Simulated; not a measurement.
Results of a calculation; reference values are marked as such.
The francium ion Fr4+, 83 electrons, occupied as [Hg] 6p3. Code: a radial shooting solver on a logarithmic mesh with Libxc functionals. Model: Dirac Kohn-Sham, PBEsol, spin-unpolarised, spherical densities, finite nucleus; open shells are shared between the two j in proportion to 2j + 1; Fermi nuclear charge, rms radius 5.6951 fm.

X-ray form factor f0, the Fourier transform of the density (f0(0) = 83):

sin(theta)/lambda (1/angstrom)  f0 (electrons)
0.05                                    82.205
0.1                                     79.983
0.15                                    76.740
0.2                                     72.961
0.25                                    69.043
0.3                                     65.237
0.4                                     58.324
0.5                                     52.370
0.6                                     47.247
0.8                                     39.078
1                                       32.896
1.25                                    26.824
1.5                                     22.134
2                                       16.395

The calculation behind this needed 0.15 s of wall time on one thread (processor not recorded).
